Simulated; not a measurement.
Consider the redistribution: `[CH3][Sn]([F])([F])[Br]` + `OB(F)Br` → `[F][Sn]([F])([Br])[Br]` + `CB(O)F`.

Computed with an electronic-structure code on PBE0-D4/def2-TZVP structures; ΔE is electronic, products minus reactants. CBS: MP2 limit from def2 TZ/QZ plus the TZ coupled-cluster correction, frozen cores. Functionals use def2-TZVPP. B3LYP here is the variant with VWN-RPA as its local correlation; programs differ in this. Elements past krypton have def2 core potentials. For Br, Sn outer-core shells are correlated without core-valence functions, which leaves a few kJ/mol of doubt a bond. Scalar relativity is left out up to krypton. Each species was taken in one conformer, which may not be the lowest.

Q: Is it downhill or uphill in electronic energy at CCSD(T)/CBS, and by how much? (An estimate is asked.)

A: The calculation gave: Downhill: ΔE = -22.9 kJ/mol.

Q: What do these levels give: BLYP-D4, B3LYP-D4, BHLYP-D4, B2PLYP, PBE0, SCS-MP2/def2-TZVPP? (Best estimate.)

A: The calculation gave: BLYP-D4 -25.5, B3LYP-D4 -27.3, BHLYP-D4 -32.1, B2PLYP -24.0, PBE0 -24.6, SCS-MP2/def2-TZVPP -16.9 kJ/mol.

Largest T1 diagnostic among the species: 0.012.

At CCSD(T), def2-SVP lies −6.0 kJ/mol from the extrapolated value and def2-TZVPP +5.8 kJ/mol. In def2-TZVPP, CCSD(T) changes the Hartree–Fock value by +19.1 kJ/mol (the triples alone add +2.1 kJ/mol) and MP2 changes it by +22.6 kJ/mol.

Wall times of runs on species here (5 to 8 atoms): BLYP-D4/def2-TZVPP single point (4 runs), 0.85 to 3 s each; BHLYP-D4/def2-TZVPP single point (4 runs), 1.2 to 4.5 s each; PBE0-D4/def2-TZVP relaxation (4 runs), 11 to 36 s each; CCSD(T)/def2-TZVPP single point (4 runs), 14 s to 5.5 min each. They ran on 2 to 4 threads of Arm Neoverse V1 or Arm Neoverse V2 (where recorded). Some hosts were shared, so the times are rough. The program was a development build.
